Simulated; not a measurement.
Consider the formal hydrolysis of the Si–C bond: `C=C[SiH]1CN1` + H₂O → `O[SiH]1CN1` + `C=C`.

Isolated molecules relaxed with PBE0-D4/def2-TZVP; ΔE leaves out vibrations. CCSD(T)/CBS adds triple-zeta CCSD(T) − MP2 to the extrapolated MP2 energy (def2 sets, frozen cores). This one scheme is used for every species. DFT in def2-TZVPP. B3LYP here is the variant with VWN-RPA as its local correlation; programs differ in this. Each species was taken in one conformer, which may not be the lowest.

Question: Is it downhill or uphill in electronic energy at CCSD(T)/CBS, and by how much? (An estimate is asked.)

Answer: The calculation gave: Downhill: ΔE = -100.1 kJ/mol.

Question: What do these levels give: PBE-D4, r2SCAN-D4, PBE0-D4, B3LYP-D4, ωB97M-V, PBE, PBE0, HF/def2-TZVPP, MP2/def2-TZVPP, HF/def2-QZVPP, MP2/def2-QZVPP, HF/CBS(def2)? (Estimate.)

Answer: the program gave: PBE-D4 -90.1, r2SCAN-D4 -102.3, PBE0-D4 -94.8, B3LYP-D4 -102.5, ωB97M-V -104.6, PBE -95.0, PBE0 -99.2, HF/def2-TZVPP -124.7, MP2/def2-TZVPP -100.9, HF/def2-QZVPP -125.3, MP2/def2-QZVPP -100.3, HF/CBS(def2) -125.4 kJ/mol.

Largest T1 diagnostic among the species: 0.012.

From PBE to PBE0 (25 % exact exchange), in def2-TZVPP and without D4, ΔE moves by −4.2 kJ/mol. In def2-TZVPP, CCSD(T) changes the Hartree–Fock value by +23.1 kJ/mol (the triples alone add +4.0 kJ/mol) and MP2 changes it by +23.8 kJ/mol.

Wall-clock times of runs on species here (3 to 12 atoms): PBE-D4/def2-TZVPP single point (4 runs), 0.25 to 2.3 s each; CCSD(T)/def2-TZVPP single point (4 runs), 0.3 to 87 s each. They ran on 2 to 4 threads of various AMD EPYC, Arm Neoverse and Intel Xeon processors (where recorded). Some hosts were shared with other jobs. The program was a development build.
